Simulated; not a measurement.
Correlation energies from several functionals, in hartree. Species: Be [He] 2s2; Mc [Rn] 5f14 6d10 7s2 7p3; Mn+ [Ar] 3d5 4s1; Mg11+ 1s1. Calculated with a radial shooting solver on a logarithmic mesh with Libxc functionals: non-relativistic Kohn-Sham, exchange-only B88, spin-polarised, spherical densities, point nucleus. Every spin shell is full or empty, so the densities are truly spherical. Functionals are evaluated on that one density, not self-consistently.

functional         Be       Mc       Mn+       Mg11+
PW92         -0.22383  -12.515   -1.9959   -0.052376
Wigner       -0.18329  -6.1762   -1.1255           0
PBE         -0.084758  -7.6150   -1.0124  -0.0061337
PBEsol       -0.10380  -8.4574   -1.1681  -0.0087185
LYP         -0.094907  -6.3885   -1.0385           0
PW91        -0.093521  -8.1333   -1.1064  -0.0094800
AM05         -0.19594  -11.882   -1.8312   -0.045682
revTPSS     -0.091950  -7.6597   -1.0316           0
B95         -0.092262  -9.5371   -1.1961           0
Tao-Mo      -0.063846  -7.4816  -0.95343           0

Time and hardware: 4 timed runs behind this took 0.07 to 0.67 s of wall time each, on one thread (processor not recorded).
